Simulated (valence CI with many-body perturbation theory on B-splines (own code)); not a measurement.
Fr15+: what each term of the Hamiltonian does

Computed by configuration interaction combined with many-body perturbation theory (CI+MBPT): four valence electrons over a frozen Dirac-Fock core [Xe] 4f14, a basis of 9 s, 9 p, 10 d, 8 f, 5 g, 3 h, 1 i functions for each j, with the one-electron correlation potential Σ1 (screened to all orders), the two-electron term Σ2, the three-electron term Σ3, Breit, model QED; selected single and double excitations, second order for the rest (own B-spline code, finite nucleus).

No measured levels were compared; by estimate terms of the open shell hold to 2 to 4 % of their energy, and close levels can change places. The list stops below the first excitations out of the core. Only levels of the ground parity were solved; by the run's estimate the other parity begins above the list, which can be wrong where configurations are misplaced.

Each rung adds one term. CI alone is the Dirac-Coulomb CI over the frozen core; QED comes last and gives the full result, which names the levels. Energies are above (5d3/2^4) J=0 on the same rung, in cm⁻¹.

Levels are named by their leading jj configuration (3d3/2^4 stands for four electrons in 3d with j = 3/2), which in mixed levels can hold well under half, so a name can repeat and another be missing. Letters in brackets count levels of one name in rising energy.

| Level | CI alone | + Σ1 | + Σ2 | + Σ3 | + Breit | Full |
| --- | --- | --- | --- | --- | --- | --- |
| (5d3/2^3 5d5/2) J=1 | 36622 | 37672 | 37827 | 38089 | 37248 | 37379 |
| (5d3/2^3 5d5/2) J=2 | 54393 | 55687 | 55414 | 55556 | 54524 | 54681 |
| (5d3/2^3 5d5/2) J=4 | 57710 | 58830 | 57720 | 57642 | 56710 | 56842 |
| (5d3/2^3 5d5/2) J=3 | 61440 | 62716 | 61966 | 61932 | 60922 | 61074 |
| (5d3/2^2 5d5/2^2) J=0 [a] | 87940 | 90005 | 91143 | 91104 | 89499 | 89755 |
| (5d3/2^2 5d5/2^2) J=4 [a] | 93459 | 95605 | 95071 | 95240 | 93495 | 93758 |
| (5d3/2^2 5d5/2^2) J=2 [a] | 93594 | 95511 | 95499 | 95546 | 94045 | 94280 |
| (5d3/2^2 5d5/2^2) J=3 [a] | 96455 | 98524 | 97789 | 97744 | 96101 | 96354 |
| (5d3/2^2 5d5/2^2) J=5 | 104760 | 106912 | 105161 | 105134 | 103373 | 103632 |
| (5d3/2^2 5d5/2^2) J=1 | 106275 | 108468 | 108817 | 108785 | 107087 | 107353 |
| (5d3/2^2 5d5/2^2) J=6 | 110653 | 112845 | 110514 | 110538 | 108702 | 108963 |
| (5d3/2^2 5d5/2^2) J=4 [b] | 116238 | 118439 | 117145 | 116679 | 114902 | 115166 |
| (5d3/2^2 5d5/2^2) J=3 [b] | 116221 | 118333 | 117059 | 116738 | 115064 | 115319 |
| (5d3/2^2 5d5/2^2) J=2 [b] | 116596 | 118785 | 118169 | 117935 | 116208 | 116474 |
| (5d3/2^2 5d5/2^2) J=2 [c] | 133068 | 135323 | 136413 | 136050 | 134332 | 134602 |
| (5d3/2^2 5d5/2^2) J=4 [c] | 136961 | 139622 | 138822 | 138653 | 136601 | 136917 |
| (5d3/2 5d5/2^3) J=3 [a] | 147956 | 151073 | 151689 | 151477 | 149022 | 149407 |
| (5d3/2 5d5/2^3) J=4 [a] | 152022 | 154756 | 154067 | 153592 | 151374 | 151716 |
| (5d3/2^2 5d5/2^2) J=2 [d] | 155363 | 157789 | 157040 | 156407 | 154561 | 154852 |
| (5d3/2 5d5/2^3) J=1 [a] | 155020 | 158130 | 159148 | 158682 | 156257 | 156642 |
| (5d3/2 5d5/2^3) J=5 | 157370 | 160602 | 159910 | 159712 | 157097 | 157492 |
| (5d3/2 5d5/2^3) J=6 | 160406 | 163643 | 162089 | 162010 | 159364 | 159757 |
| (5d3/2 5d5/2^3) J=0 | 164185 | 167034 | 168904 | 168192 | 166008 | 166356 |
| (5d3/2 5d5/2^3) J=2 [a] | 168598 | 171711 | 172470 | 172038 | 169606 | 169987 |
| (5d3/2 5d5/2^3) J=3 [b] | 172362 | 175556 | 175362 | 174743 | 172223 | 172614 |
| (5d3/2^2 5d5/2^2) J=0 [b] | 192570 | 195513 | 194668 | 192950 | 190757 | 191108 |
| (5d3/2 5d5/2^3) J=3 [c] | 191757 | 195025 | 194833 | 194075 | 191548 | 191944 |
| (5d3/2 5d5/2^3) J=1 [b] | 191287 | 194517 | 194769 | 194007 | 191553 | 191946 |
| (5d3/2 5d5/2^3) J=4 [b] | 194989 | 198268 | 198225 | 197459 | 194915 | 195308 |
| (5d3/2 5d5/2^3) J=2 [b] | 198958 | 202337 | 202121 | 201218 | 198645 | 199051 |
| (5d5/2^4) J=4 | 211274 | 215448 | 217298 | 216705 | 213387 | 213905 |

**Question.** How does the ionisation energy move along the ladder, and which term matters most?

**Answer.** CI alone 322.08, + Σ1 324.10, + Σ2 325.51, + Σ3 325.52, + Breit 325.35, + QED 325.39 eV. The largest step is Σ1, 2.02 eV. NIST lists 324 ± 3 eV (theoretical).

Cost: the run behind this needed 3.1 min on one thread of Intel Xeon Platinum 8488C (Sapphire Rapids). The host was shared, so the time is rough.
